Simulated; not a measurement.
Method: the program with frozen-core CCSD(T)/def2-TZVPP // r2SCAN-D4/def2-TZVP. The geometry is that of the parent before the electron was removed.

Input:
```yaml
crystal:
  periodic: [false, false, false]
  atoms:
    - { symbol: C, position_ang: [-0.109818, 0.001956, 0.003578] }
    - { symbol: S, position_ang: [1.493901, -0.026609, -0.048768] }
    - { symbol: H, position_ang: [-0.708498, -0.910377, 0.021912] }
    - { symbol: H, position_ang: [-0.675583, 0.93503, 0.023277] }
basis:
  gaussian: { orbitals: def2-TZVPP }
correlation:
  method: ccsd_t
total_charge: 1
magnetization:
  spin_polarized: true
  initial_magnetization: 1
```

Output:

```
WARN dft: RAYON_NUM_THREADS=2 ignored (pool sized by the plan → 2); use --threads N
Functional definition: HF
582 factors; integrals over basis functions are off by at most 9.9e-4 eV
mean field evaluation 1: about -11868.7747 eV, gradient 1.9e1 eV
mean field evaluation 2: about -11868.7847 eV, gradient 1.9e1 eV
mean field evaluation 4: about -11870.9631 eV, gradient 2.7e0 eV
mean field evaluation 8: about -11871.1249 eV, gradient 3.6e-1 eV
mean field evaluation 16: about -11871.1720 eV, gradient 8.2e-4 eV
mean field evaluation 32: about -11863.9535 eV, gradient 1.4e1 eV
mean field evaluation 64: about -11871.1708 eV, gradient 1.2e-1 eV
mean field evaluation 96: about -11868.2024 eV, gradient 7.3e-5 eV
mean field evaluation 128: about -11868.9478 eV, gradient 1.5e-1 eV
mean field evaluation 160: about -11859.3846 eV, gradient 1.5e1 eV
mean field evaluation 192: about -11868.9414 eV, gradient 9.2e-2 eV
mean field -11871.17201277 eV, -436.2575249000 hartree, gradient 7.0e-6 eV, S^2 0.968832; 6 other end points of the search recorded, 0 dependent functions left out
determinant -11871.17201277 eV, -436.2575249000 hartree, with singles and doubles -11879.87407709 eV, -436.5773198652 hartree
determinant -11868.94885260 eV, -436.1758252706 hartree, with singles and doubles -11877.42579036 eV, -436.4873469875 hartree
determinant -11868.20238224 eV, -436.1483929907 hartree, with singles and doubles -11875.96517270 eV, -436.4336702785 hartree
6 core orbitals not correlated
reference -11871.17201277 eV, -436.2575249000 hartree; 6, 5 occupied and 89, 90 virtual orbitals, 582 factors
second order -7.58392494 eV of doubles, -0.00000000 eV of singles
cycle   1  -8.59856936 eV  change   -5.7e-1 eV  update   2.0e-2
cycle   2  -8.62089644 eV  change   -2.2e-2 eV  update   4.8e-3
cycle   3  -8.62257239 eV  change   -1.7e-3 eV  update   2.2e-3
cycle   4  -8.62592470 eV  change   -3.4e-3 eV  update   1.3e-3
cycle   5  -8.62787275 eV  change   -1.9e-3 eV  update   7.9e-4
cycle   6  -8.62903855 eV  change   -1.2e-3 eV  update   3.0e-4
cycle   7  -8.62928365 eV  change   -2.5e-4 eV  update   7.7e-5
cycle   8  -8.62934182 eV  change   -5.8e-5 eV  update   2.8e-5
cycle   9  -8.62933628 eV  change    5.5e-6 eV  update   1.3e-5
perturbative correction -0.42030736 eV, -0.0154460104 hartree
Total energy: -11880.22165641 eV, -436.5900931695 hartree
```

Cost: around 10 core-seconds (rough).
